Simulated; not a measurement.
Reactions of `O[SiH2]O[SiH2][SiH3]`.

Computed with an electronic-structure code on PBE0-D4/def2-TZVP structures; ΔE is electronic, products minus reactants. CCSD(T)/CBS adds triple-zeta CCSD(T) − MP2 to the extrapolated MP2 energy (def2 sets, frozen cores). This one scheme is used for every species. Functionals use def2-TZVPP. For Ge outer-core shells are correlated without core-valence functions, which leaves a few kJ/mol of doubt a bond. Scalar relativity is left out up to krypton. Each species was taken in one conformer, which may not be the lowest.

```
                                                                                 reaction  CCSD(T)/CBS(def2) (eV)
                                `O[SiH2]O[SiH2][SiH3]` + H₂ → `[SiH3]O[SiH2][SiH3]` + H₂O                       ?
                                  `O[SiH2]O[SiH2][SiH3]` + H–F → `O[SiH2]O[SiH2]F` + SiH₄                   -1.65
              `O[SiH2]O[SiH2][SiH3]` + `CN[SiH3]` → `CN([SiH3])[SiH2]O` + `O[SiH2][SiH3]`                       ?
                                          `O[SiH2]O[SiH2][SiH3]` → `[SiH3]O[SiH2]O[SiH3]`                   -1.13
                              `O[SiH2]O[SiH2][SiH3]` + H–F → `F[SiH2]O[SiH2][SiH3]` + H₂O                       ?
                                  `O[SiH2]O[SiH2][SiH3]` + H₂S → `O[SiH2]O[SiH2]S` + SiH₄                   -0.81
`O[SiH2]O[SiH2][SiH3]` + `C=C[Si](F)(Cl)Cl` → `O[SiH2][Si](F)(Cl)Cl` + `C=CO[SiH2][SiH3]`                    2.30
           `O[SiH2]O[SiH2][SiH3]` + `[NH2][GeH3]` → `[SiH3][SiH2][NH][GeH3]` + `O[SiH2]O`                    0.46
                        `O[SiH2]O[SiH2][SiH3]` + `N#CN` → `N#CN[SiH2]O` + `O[SiH2][SiH3]`                    0.61
```

Question: Fill in the missing values. (Best estimate.)

Answer: Computed: `O[SiH2]O[SiH2][SiH3]` + H₂ → `[SiH3]O[SiH2][SiH3]` + H₂O: +0.95 eV; `O[SiH2]O[SiH2][SiH3]` + `CN[SiH3]` → `CN([SiH3])[SiH2]O` + `O[SiH2][SiH3]`: +0.58 eV; `O[SiH2]O[SiH2][SiH3]` + H–F → `F[SiH2]O[SiH2][SiH3]` + H₂O: -0.45 eV.

Largest T1 diagnostic: 0.014, for `N#CN`.

Wall-clock times of runs on species here (2 to 14 atoms): PBE0-D4/def2-TZVPP single point (22 runs), 0.05 to 10 s each on 2 to 4 threads, plus one NVIDIA H100 GPU for one of the runs; PBE0-D4/def2-TZVP vibrational analysis (19 runs), 0.15 s to 5.7 min each on 2 to 4 threads. They ran on various AMD EPYC, Arm Neoverse and Intel Xeon processors (where recorded). Some hosts and some GPUs were shared with other jobs. The program was a development build.
